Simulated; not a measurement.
Reactions of BClGaH$_{3}$O (`O[B](Cl)[GaH2]`).

Computed with an electronic-structure code on PBE0-D4/def2-TZVP structures; ΔE is electronic, products minus reactants. CCSD(T)/CBS is the MP2 limit (def2-TZVPP, def2-QZVPP) plus CCSD(T) − MP2 in def2-TZVPP, frozen cores. This one scheme is used for every species. Double bonds are as drawn, so ΔE can hold a change between cis and trans. Functionals use def2-TZVPP. For Ga, Se outer-core shells are correlated without core-valence functions, which leaves a few kJ/mol of doubt a bond. Scalar relativity is left out up to krypton. Each species was taken in one conformer, which may not be the lowest.

```json
{"reaction": "`O[B](Cl)[GaH2]` + PH₃ → `[PH2][GaH2]` + `OBCl`", "PBE-D4 (kcal/mol)": "-15.1", "CCSD/CBS(def2) (kcal/mol)": "-15.4", "HF/CBS(def2) (kcal/mol)": "-16.9", "ωB97X-V (kcal/mol)": "-15.1", "CCSD(T)/CBS(def2) (kcal/mol)": "-15.3"}
{"reaction": "`O[B](Cl)[GaH2]` + `C=CSC` → `CSB(O)Cl` + `C=[CH][GaH2]`", "PBE-D4 (kcal/mol)": "-22.7", "CCSD/CBS(def2) (kcal/mol)": "-26.5", "HF/CBS(def2) (kcal/mol)": "-27.6", "ωB97X-V (kcal/mol)": "-25.6", "CCSD(T)/CBS(def2) (kcal/mol)": "-26.4"}
{"reaction": "`O[B](Cl)[GaH2]` + `NS` → `[SH][GaH2]` + `NB(O)Cl`", "PBE-D4 (kcal/mol)": "-75.4", "CCSD/CBS(def2) (kcal/mol)": "-79.2", "HF/CBS(def2) (kcal/mol)": "-82.7", "ωB97X-V (kcal/mol)": "-77.5", "CCSD(T)/CBS(def2) (kcal/mol)": "-78.8"}
{"reaction": "`O[B](Cl)[GaH2]` + `C[Si](C)(N)F` → `NB(O)Cl` + `C[Si](C)(F)[GaH2]`", "PBE-D4 (kcal/mol)": "-13.0", "CCSD/CBS(def2) (kcal/mol)": "-10.7", "HF/CBS(def2) (kcal/mol)": "-11.7", "ωB97X-V (kcal/mol)": "-11.3", "CCSD(T)/CBS(def2) (kcal/mol)": "-10.5"}
{"reaction": "`O[B](Cl)[GaH2]` + `C[Se][SiH3]` → `C[Se][GaH2]` + `OB([SiH3])Cl`", "PBE-D4 (kcal/mol)": "-12.9", "CCSD/CBS(def2) (kcal/mol)": "-12.0", "HF/CBS(def2) (kcal/mol)": "-12.6", "ωB97X-V (kcal/mol)": "-12.1", "CCSD(T)/CBS(def2) (kcal/mol)": "-12.2"}
{"reaction": "`O[B](Cl)[GaH2]` + `C=O` → `O=[CH][GaH2]` + `OBCl`", "PBE-D4 (kcal/mol)": "1.9", "CCSD/CBS(def2) (kcal/mol)": "2.5", "HF/CBS(def2) (kcal/mol)": "0.9", "ωB97X-V (kcal/mol)": "1.8", "CCSD(T)/CBS(def2) (kcal/mol)": "2.4"}
{"reaction": "`O[B](Cl)[GaH2]` + `C=S` → `OB(Cl)C=S` + `[GaH3]`", "PBE-D4 (kcal/mol)": "-7.0", "CCSD/CBS(def2) (kcal/mol)": "-6.2", "HF/CBS(def2) (kcal/mol)": "-7.7", "ωB97X-V (kcal/mol)": "-7.6", "CCSD(T)/CBS(def2) (kcal/mol)": "-6.5"}
{"reaction": "`O[B](Cl)[GaH2]` + `CO/C=C/O` → `O/C=C/B(O)Cl` + `C[O][GaH2]`", "PBE-D4 (kcal/mol)": "-44.6", "CCSD/CBS(def2) (kcal/mol)": "-47.2", "HF/CBS(def2) (kcal/mol)": "-50.1", "ωB97X-V (kcal/mol)": "-46.3", "CCSD(T)/CBS(def2) (kcal/mol)": "-47.1"}
{"reaction": "`O[B](Cl)[GaH2]` + `CC(C)[SiH3]` → `Cl[BH][GaH2]` + `CC([SiH3])CO`", "PBE-D4 (kcal/mol)": "54.7", "CCSD/CBS(def2) (kcal/mol)": "54.4", "HF/CBS(def2) (kcal/mol)": "53.8", "ωB97X-V (kcal/mol)": "53.8", "CCSD(T)/CBS(def2) (kcal/mol)": "54.6"}
{"reaction": "`O[B](Cl)[GaH2]` + H₂ → `OBCl` + `[GaH3]`", "PBE-D4 (kcal/mol)": "-5.2", "CCSD/CBS(def2) (kcal/mol)": "-8.1", "HF/CBS(def2) (kcal/mol)": "-15.8", "ωB97X-V (kcal/mol)": "-8.7", "CCSD(T)/CBS(def2) (kcal/mol)": "-6.8"}
```

Largest T1 diagnostic: 0.017, for `O=[CH][GaH2]`.

Wall times of runs on species here (2 to 15 atoms): PBE-D4/def2-TZVPP single point (27 runs), 0.1 to 5.5 s each on 2 to 4 threads, plus one NVIDIA H100 GPU for one of the runs; PBE0-D4/def2-TZVPP single point (27 runs), 0.05 to 7 s each on 2 to 4 threads, plus one NVIDIA H100 GPU for one of the runs; CCSD(T)/def2-QZVPP single point (7 runs), 0.15 s to 4.8 min each on 2 threads, plus one NVIDIA H100 GPU for one of the runs; MP2/def2-QZVPP single point (20 runs), 6.5 to 42 s each on 2 to 4 threads, plus one NVIDIA H100 GPU for one of the runs; CCSD(T)/def2-TZVPP single point (27 runs), 0.1 s to 15 min each on 2 to 4 threads, plus one NVIDIA H100 GPU for one of the runs; PBE0-D4/def2-TZVP vibrational analysis (24 runs), 0.15 s to 4 min each on 2 to 4 threads, plus one NVIDIA H100 GPU for one of the runs. They ran on various AMD EPYC, Arm Neoverse and Intel Xeon processors (where recorded). Some hosts and some GPUs were shared, so the times are rough. The program was a development build.
